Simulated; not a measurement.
The gradient vanishes at this geometry of PbH4.

```xyz
5

Pb     0.0000     0.0000     0.0000
H      1.8832     0.0000     0.0000
H      0.0000     1.8832     0.0000
H     -1.8832     0.0000     0.0000
H      0.0000    -1.8832     0.0000
```
Charge 0, spin multiplicity 1.

Question: Minimum or saddle, according to frozen-core CCSD(T)/def2-TZVP with def2 ECPs, restricted as run?

Answer: First-order saddle, 2116i cm⁻¹. Harmonic wavenumbers (cm⁻¹): 2116i, 585, 748, 748, 949, 1326, 1379, 1379, 1517. The lowest imaginary mode moves mainly H2, H3, H4, H5. Stepping along it and relaxing lowers the energy by 326.0 kJ/mol: the bonds are kept, in a shape that is tetrahedral (that point against this one: H–Pb 1.75 against 1.88 Å; sorted bond angles differing by up to 71°), and the point group is then Td (minimum). Frozen orbitals beyond the core potentials: 4. Spin–orbit coupling is left out, which matters for heavy atoms. At the first point: The log notes that the restricted HF determinant, a minimum among restricted ones, is lowered by spin polarisation, as is common in HF with low-lying triplets, stretched bonds or diradicals.
